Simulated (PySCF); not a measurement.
Delta-SCF ions had no search for a lower state. Excitations are Tamm–Dancoff values on a coarser integration grid. The basis has no diffuse functions, so Rydberg states are missing or too high.

# C3H7N, SMILES `C1CC1N` (charge 0, multiplicity 1)

The numbers are results of PBE-D3(BJ)/def2-TZVP // B3LYP-D3(BJ)/def2-TZVP (PySCF), not measurements.

```yaml
HOMO: -5.42 eV
dipole_moment: 1.25 D
HOMO–LUMO gap: 5.92 eV
LUMO: 0.50 eV
S1 excitation (TDA): 6.03 eV
S1 oscillator strength: 0.016
T1 excitation (TDA): 5.73 eV
S1–T1 gap (TDA): 0.31 eV
vertical ionisation energy (Delta-SCF): 8.97 eV
total_energy: -4709.93 eV
cost: roughly 70 core-seconds
```

```xyz
11

N      1.3407    -0.2407     0.7177
C      0.3240    -0.2708    -0.3022
C     -0.5634     0.9342    -0.4141
C     -1.1015    -0.3504     0.1601
H      1.5949    -1.1772     1.0095
H      2.1800     0.2195     0.3852
H      0.5501    -0.7829    -1.2359
H     -0.8947     1.2391    -1.3975
H     -0.3685     1.7420     0.2776
H     -1.8017    -0.9264    -0.4295
H     -1.2600    -0.3863     1.2290
```
Charge 0, spin multiplicity 1.
